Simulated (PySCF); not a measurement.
Compound: WCp(NO)2(CN), C6H5N3O2W (singlet state).
Bonds: W1–C2, W1–C3, W1–C4, W1–C5, W1–C6, W1–N12, W1–N14, W1–C16, C2–C3, C2–C6, C3–C4, C4–C5, C5–C6, N12–O13, N14–O15, C16–N17. Hydrogens: H7 on C2; H8 on C3; H9 on C4; H10 on C5; H11 on C6.

Theory: PBE0-D3(BJ)/def2-SVP geometry optimisation, gas phase, def2 core potentials past Kr in PySCF.

(1) What internal coordinates does the optimisation give?

Answers

(1) 
| bond | length (Å) |
| --- | --- |
| W1–C2, W1–C4 | 2.397 |
| W1–C3 | 2.415 |
| W1–C5, W1–C6 | 2.358 |
| W1–N12, W1–N14 | 1.829 |
| W1–C16 | 2.097 |
| C2–C3, C3–C4, C5–C6 | 1.420 |
| C2–C6, C4–C5 | 1.427 |
| C2–H7 and 4 like bonds | 1.089 |
| N12–O13, N14–O15 | 1.161 |
| C16–N17 | 1.165 |

Bonds in one row agree within 0.01 Å and their mean is given. A selection of angles:
| angle | degrees |
| --- | --- |
| C2–W1–C3 | 34.3 |
| C2–W1–C4 | 57.4 |
| C2–W1–C6 | 34.9 |
| C2–W1–N12 | 104.0 |
| C2–W1–N14 | 156.2 |
| C2–W1–C16 | 98.2 |
| C3–W1–N12 | 135.7 |
| C3–W1–N14 | 132.6 |
| C3–W1–C16 | 81.1 |
| C4–W1–N14 | 102.0 |
| C4–W1–C16 | 100.5 |
| C5–W1–N12 | 124.0 |
| C5–W1–N14 | 98.4 |
| C5–W1–C16 | 135.0 |
| C6–W1–N14 | 126.2 |
| C6–W1–C16 | 133.1 |
| N12–W1–N14 | 91.6 |
| N12–W1–C16 | 97.3 |
| W1–C2–C3 | 73.6 |
| W1–C2–C6 | 71.1 |
| W1–C2–H7 | 121.2 |
| C3–C2–C6 | 107.7 |
| C3–C2–H7 | 126.0 |
| W1–C3–H8 | 119.8 |
| C2–C3–C4 | 108.6 |
| W1–N12–O13 | 173.5 |
| W1–C16–N17 | 175.7 |

Dihedral angles: C2–W1–C4–C3 -37° (synclinal); C2–W1–C5–C4 -78° (synclinal). The mirror-image conformer, all signs reversed, is as good.

W1 (tungsten bonded to 6 C and 2 N) has angles from 34.2° to 156.2°. The 6 C–W bonds span 2.097 Å (W1–C16) to 2.415 Å (W1–C3), a spread of 0.318 Å.

Point group: near Cs, missed by 0.14 Å at most; the miss may be what the optimiser left on a soft mode. PBE0-D3(BJ)/def2-SVP frequencies: not computed here.

Time: 9.3 min of wall time; peak memory 1.1 GiB. Hardware: Arm Neoverse V2, one thread, no GPU, shared host with 96 logical CPUs at a one-minute load of 22. That covers the optimisation of the geometry.
